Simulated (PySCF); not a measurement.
# Telling isomers of C6H9FOSi apart by NMR

[PySCF 2.14: GIAO PBE0/pcSseg-1 shieldings; geometry from GFN2-xTB; isolated molecule; relativity neglected; one conformer; rapidly exchanging positions averaged]

Scale: TMS for ¹H, ¹³C (reference shieldings calculated alike). Splittings of carbon signals by F and P are missing where no couplings were computed. Where no couplings were computed, multiplicities follow the n + 1 count of equivalent neighbours, and m marks all less simple cases (inequivalent or close neighbours, rings, F or P nearby). Shifts are as computed. Against solution values, carbons near 30 ppm lie about +3 ppm off and those near 130 ppm about +5 ppm. Of 1211 compounds with measured shifts, 218 miss one by over three times the rms of a fit or turn the order of signals round; such compounds aren't used in these exercises.

(1) Tabulate the signals of `C#C[C@@H]1COC[C@@H](F)[SiH2]1`, `CC#CC[SiH2]O/C=C\F`, `C[SiH](C)c1occc1F` and their relative energies.

(2) What is the quickest way to tell CC#CC[SiH2]O/C=C\F from C[SiH](C)c1occc1F?

(3) What is the quickest way to tell C#C[C@@H]1COC[C@@H](F)[SiH2]1 from C[SiH](C)c1occc1F?

(4) What is the quickest way to tell C#C[C@@H]1COC[C@@H](F)[SiH2]1 from CC#CC[SiH2]O/C=C\F?

## Answers

(1) 
```json
{"SMILES": "C#C[C@@H]1COC[C@@H](F)[SiH2]1", "carbon types": "1×C 3×CH 2×CH2", "δC": "86.3, 85.6, 77.8, 76.3, 75.4, 12.8", "δH": "4.80 (m, 1H), 4.64 (m, 1H), 4.53 (m, 1H), 4.46 (m, 1H), 4.19 (m, 1H), 3.52 (m, 1H), 3.30 (m, 1H), 2.51 (m, 1H), 1.49 (d, 1H)", "E rel. (kcal/mol)": "54.1"}
{"SMILES": "CC#CC[SiH2]O/C=C\\F", "carbon types": "2×C 2×CH 1×CH2 1×CH3", "δC": "143.9, 134.2, 80.8, 78.2, 6.1, 4.9", "δH": "6.58 (m, 1H), 5.81 (m, 1H), 5.13 (t, 2H), 2.07 (t, 2H), 1.92 (s, 3H)", "E rel. (kcal/mol)": "36.2"}
{"SMILES": "C[SiH](C)c1occc1F", "carbon types": "2×C 2×CH 2×CH3", "δC": "174.0, 150.7, 143.8, 108.6, -3.8", "δH": "7.53 (m, 1H), 6.49 (m, 1H), 4.96 (sept, 1H), 0.38 (d, 6H)", "E rel. (kcal/mol)": "0.0"}
```

Energies are electronic energies at PBE0/pcSseg-1 on these geometries, without zero-point or thermal terms, each for the one conformer computed, which needn't be the lowest.

(2) Count the carbon signals: 6 against 5. The first has an alkyne carbon (C) at 80.8 ppm, the second an aromatic carbon bearing fluorine (C) at 174.0 ppm. Their most deshielded carbons lie at 143.9 and 174.0 ppm. In the proton spectra the most deshielded non-exchanging signals are 6.58 (m, 1H) and 7.53 (m, 1H).

(3) Count the carbon signals: 6 against 5. The first has an sp3 CH2 bonded to O at 77.8 ppm, the second an aromatic carbon bearing fluorine (C) at 174.0 ppm. Their most deshielded carbons lie at 86.3 and 174.0 ppm. In the proton spectra the most deshielded non-exchanging signals are 4.80 (m, 1H) and 7.53 (m, 1H).

(4) Both give the same number of carbon signals, but DEPT or the intensities differ. The first has an sp3 CH2 bonded to O at 77.8 ppm, the second a propargylic sp3 CH2 bonded to Si at 6.1 ppm. Their most deshielded carbons lie at 86.3 and 143.9 ppm. In the proton spectra the most deshielded non-exchanging signals are 4.80 (m, 1H) and 6.58 (m, 1H).

Run times: 3 timed runs behind this (PBE0/pcSseg-1 NMR shielding; inputs of 18 atoms) took 36 to 99 s of wall time each, on one thread of Arm Neoverse N1 or Intel Xeon at 2.5 GHz (where recorded). Some hosts were shared with other jobs, which can slow a run.
